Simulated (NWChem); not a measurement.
System: C2H6Al2Cl4O2; SMILES of its parts [Cl][Al]([Cl])[O]C.[Cl][Al]([Cl])[O]C

Here is an NWChem input.

```
start job
memory heap 200 mb stack 900 mb global 1100 mb
geometry units angstroms noautoz
  Al     0.000000     0.000000     1.391461
  Al     0.000000     0.000000    -1.394678
  O      1.199069    -0.007794    -0.001618
  C      2.582591     0.330235    -0.001849
  H      2.813006     0.926618     0.892482
  H      3.189914    -0.586094    -0.005324
  H      2.811286     0.932359    -0.892783
  Cl     0.175180     1.790009     2.479450
  Cl    -0.175180    -1.790009     2.479450
  O     -1.199069     0.007794    -0.001618
  C     -2.582591    -0.330235    -0.001849
  H     -2.811286    -0.932359    -0.892783
  H     -2.813006    -0.926618     0.892482
  H     -3.189914     0.586094    -0.005324
  Cl     0.176994     1.789842    -2.482758
  Cl    -0.176994    -1.789842    -2.482758
end
basis spherical
  * library 6-311++g**
end
dft
  xc xtpss03 ctpss03
  iterations 150
  semidirect filesize 400000000
  mulliken
end
task dft energy
```

Excerpt of the output:

```
             Northwest Computational Chemistry Package (NWChem) 7.3.0
             --------------------------------------------------------

 C2  symmetry detected

                             Geometry "geometry" -> ""
                             -------------------------

 Output coordinates in angstroms (scale by  1.889725989 to convert to a.u.)

  No.       Tag          Charge          X              Y              Z
 ---- ---------------- ---------- -------------- -------------- --------------
    1 Al                  13.0000     0.00000000     0.00000000     1.39312990
    2 Al                  13.0000     0.00000000     0.00000000    -1.39300910
    3 O                    8.0000     1.14127195     0.36786623     0.00005090
    4 C                    6.0000     2.34949964     1.12191037    -0.00018010
    5 H                    1.0000     2.38169150     1.76044576     0.89415090
    6 H                    1.0000     3.21309370     0.44168587    -0.00365510
    7 H                    1.0000     2.37826117     1.76536005    -0.89111410
    8 Cl                  17.0000    -0.39383356     1.75491179     2.48111890
    9 Cl                  17.0000     0.39383356    -1.75491179     2.48111890
   10 O                    8.0000    -1.14127195    -0.36786623     0.00005090
   11 C                    6.0000    -2.34949964    -1.12191037    -0.00018010
   12 H                    1.0000    -2.37826117    -1.76536005    -0.89111410
   13 H                    1.0000    -2.38169150    -1.76044576     0.89415090
   14 H                    1.0000    -3.21309370    -0.44168587    -0.00365510
   15 Cl                  17.0000    -0.39205843     1.75532090    -2.48108910
   16 Cl                  17.0000     0.39205843    -1.75532090    -2.48108910

 Effective nuclear repulsion energy (a.u.)    1202.8877411656

      Symmetry information
      --------------------

 Group name             C2
 Group number              4
 Group order               2
 No. of unique centers     9

                                 NWChem DFT Module
                                 -----------------

 Summary of "ao basis" -> "ao basis" (spherical)
 ------------------------------------------------------------------------------
       Tag                 Description            Shells   Functions and Types
 ---------------- ------------------------------  ------  ---------------------
 Al                        6-311++g**               14       30   7s6p1d
 O                         6-311++g**               10       22   5s4p1d
 C                         6-311++g**               10       22   5s4p1d
 H                         6-311++g**                5        7   4s1p
 Cl                        6-311++g**               14       30   7s6p1d

      Symmetry analysis of basis
      --------------------------

        a         157
        b         153

            General Information
            -------------------
          SCF calculation type: DFT
          Wavefunction type:  closed shell.
          No. of atoms     :    16
          No. of electrons :   128
           Alpha electrons :    64
            Beta electrons :    64
          Charge           :     0
          Spin multiplicity:     1
          Use of symmetry is: on ; symmetry adaption is: on
          Maximum number of iterations: 150
          AO basis - number of functions:   310
                     number of shells:   154
          Convergence on energy requested:  1.00D-06
          Convergence on density requested:  1.00D-05
          Convergence on gradient requested:  5.00D-04

              XC Information
              --------------
                  TPSS metaGGA Exchange Functional  1.000
             TPSS03 metaGGA Correlation Functional  1.000

             Grid Information
             ----------------
          Grid used for XC integration:  medium
          Radial quadrature: Mura-Knowles
          Angular quadrature: Lebedev.
          Tag              B.-S. Rad. Rad. Pts. Rad. Cut. Ang. Pts.
          ---              ---------- --------- --------- ---------
          Al                  1.25       88          14.0       590
          O                   0.60       49          14.0       434
          C                   0.70       49          17.0       434
          H                   0.35       45          18.0       434
          Cl                  1.00       88          17.0       590
          Grid pruning is: on
          Number of quadrature shells:   585
          Spatial weights used:  Erf1

      Superposition of Atomic Density Guess
      -------------------------------------

 Sum of atomic energies:       -2549.55390862

      Non-variational initial energy
      ------------------------------

 Total energy =   -2553.149993
 1-e energy   =   -5923.143077
 2-e energy   =    2167.105343
 HOMO         =      -0.411915
 LUMO         =      -0.033300

      Symmetry analysis of molecular orbitals - initial
      -------------------------------------------------

  Numbering of irreducible representations:

     1 a           2 b

  Orbital symmetries:

     1 a           2 a           3 b           4 b           5 a
     6 a           7 a           8 b           9 b          10 a
    11 a          12 a          13 b          14 b          15 a
    16 a          17 b          18 b          19 b          20 a
    21 b          22 a          23 a          24 b          25 a
    26 b          27 a          28 a          29 a          30 a
    31 b          32 b          33 b          34 b          35 a
    36 b          37 a          38 a          39 a          40 b
    41 b          42 b          43 a          44 a          45 b
    46 b          47 a          48 b          49 a          50 a
    51 b          52 b          53 a          54 b          55 a
    56 b          57 a          58 a          59 b          60 b
    61 a          62 b          63 b          64 a          65 a
    66 a          67 a          68 b          69 b          70 b
    71 b          72 a          73 a          74 b

------------------------------------------------------------
EAF file 0: "./job.aoints.0" size=2270167040 bytes
------------------------------------------------------------
               write      read    awrite     aread      wait
               -----      ----    ------     -----      ----
     calls:     4330         0         0         0         0
   data(b): 2.27e+09  0.00e+00  0.00e+00  0.00e+00
   time(s): 0.00e+00  0.00e+00  0.00e+00  0.00e+00  0.00e+00
rate(mb/s): 0.00e+00  0.00e+00
------------------------------------------------------------

     ---------------------------------------------
      Total Density - Mulliken Population Analysis
     ---------------------------------------------

    Atom       Charge   Shell Charges
 -----------   ------   -------------------------------------------------------
    1 Al  13    12.27   0.79  1.18  0.99  1.01  0.62 -0.12  2.10  3.82  0.39  0.55  0.16  0.31  0.23  0.23
    2 Al  13    12.25   0.79  1.18  0.99  1.01  0.62 -0.13  2.10  3.82  0.39  0.54  0.14  0.31  0.24  0.23
    3 O    8     8.61   1.08  0.91  1.00  0.99  2.25  0.84  1.82 -0.27 -0.02  0.01
    4 C    6     6.12   1.10  0.89  0.52  0.77  1.41  0.52  0.84  0.03 -0.04  0.07
    5 H    1     0.83   0.24  0.44  0.12  0.00  0.02
    6 H    1     0.80   0.25  0.45  0.10 -0.01  0.02
    7 H    1     0.83   0.25  0.44  0.12  0.00  0.02
    8 Cl  17    17.27   0.78  1.19  0.91  1.08  0.99  1.06  7.42 -1.50  1.06  3.19  1.50 -0.20 -0.19  0.01
    9 Cl  17    17.27   0.78  1.19  0.91  1.08  0.99  1.06  7.42 -1.50  1.06  3.19  1.50 -0.20 -0.19  0.01
   10 O    8     8.61   1.08  0.91  1.00  0.99  2.25  0.84  1.82 -0.27 -0.02  0.01
   11 C    6     6.12   1.10  0.89  0.52  0.77  1.41  0.52  0.84  0.03 -0.04  0.07
   12 H    1     0.83   0.25  0.44  0.12  0.00  0.02
   13 H    1     0.83   0.24  0.44  0.12  0.00  0.02
   14 H    1     0.80   0.25  0.45  0.10 -0.01  0.02
   15 Cl  17    17.28   0.78  1.19  0.91  1.08  0.99  1.06  7.42 -1.50  1.06  3.19  1.50 -0.19 -0.19  0.01
   16 Cl  17    17.28   0.78  1.19  0.91  1.08  0.99  1.06  7.42 -1.50  1.06  3.19  1.50 -0.19 -0.19  0.01

   convergence    iter        energy       DeltaE   RMS-Dens  Diis-err
 ---------------- ----- ----------------- --------- --------- ---------
 d= 0,ls=0.0,diis     1  -2556.5165367780 -3.76D+03  1.33D-02  3.21D+00
 d= 0,ls=0.0,diis     2  -2556.4921384235  2.44D-02  1.24D-02  1.71D+00
 d= 0,ls=0.0,diis     3  -2556.6030177240 -1.11D-01  2.78D-03  7.59D-01
 d= 0,ls=0.0,diis     4  -2556.6669031807 -6.39D-02  1.48D-03  3.77D-02
 d= 0,ls=0.0,diis     5  -2556.6712409855 -4.34D-03  2.21D-04  1.61D-03
  Resetting Diis
 d= 0,ls=0.0,diis     6  -2556.6714225425 -1.82D-04  3.68D-05  5.03D-05
 d= 0,ls=0.0,diis     7  -2556.6714279360 -5.39D-06  1.89D-05  3.02D-06
 d= 0,ls=0.0,diis     8  -2556.6714275859  3.50D-07  9.72D-06  6.59D-06

         Total DFT energy =    -2556.671427585916
      One electron energy =    -5930.034784680479
           Coulomb energy =     2351.594907002451
    Exchange-Corr. energy =     -181.119291073526
 Nuclear repulsion energy =     1202.887741165638

 Numeric. integr. density =      127.999989008022

                  Occupations of the irreducible representations
                  ----------------------------------------------

                     irrep           alpha         beta
                     --------     --------     --------
                     a                33.0         33.0
                     b                31.0         31.0

                       DFT Final Molecular Orbital Analysis
                       ------------------------------------

[...]
```

Level: TPSS/6-311++G** (spherical d). The geometry was optimised at PBE0/def2-SVP. No frequency run checked for a minimum.
